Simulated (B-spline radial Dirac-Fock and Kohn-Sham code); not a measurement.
These are calculated numbers from an atomic code on a B-spline grid; the model is Dirac-Fock ΔSCF + Breit + QED. Correlation energy is missing from these numbers.

Q: An atom or ion in its tabulated ground configuration has these computed binding energies (the last is its least bound level). Which is it?

```csv
level,binding energy (eV)
K,99402.6
L1,24157.2
"L2,3",22141.8
```

A: Bi⁷⁶⁺: Z = 83 with 7 electrons, [He] 2s2 2p3. The hydrogen-like estimate √(E/Ry) = 85.5 for the K level lies 2.5 above Z (screening lowers it, relativity raises it); the outermost level, at 22141.8 eV, points to the charge.

Q: Identify the element and charge state from the binding energies below (tabulated ground configuration; the least bound level is included).

```tsv
level	binding energy (eV)
2p1/2	30591.1
2p3/2	26246.6
3s	12841.6
```

A: Pu⁸³⁺: Z = 94 with 11 electrons, [Ne] 3s1.

Q: An atom or ion in its tabulated ground configuration has these computed binding energies (the last is its least bound level). Which is it?

| level | binding energy (eV) |
| --- | --- |
| 1s | 180468.0 |
| 2s | 44611.0 |
| 2p1/2 | 43749.9 |
| 2p3/2 | 35206.8 |

A: Bh⁹⁷⁺: Z = 107 with 10 electrons, [He] 2s2 2p6. The hydrogen-like estimate √(E/Ry) = 115.2 for the K level lies 8.2 above Z (screening lowers it, relativity raises it); the outermost level, at 35206.8 eV, points to the charge.
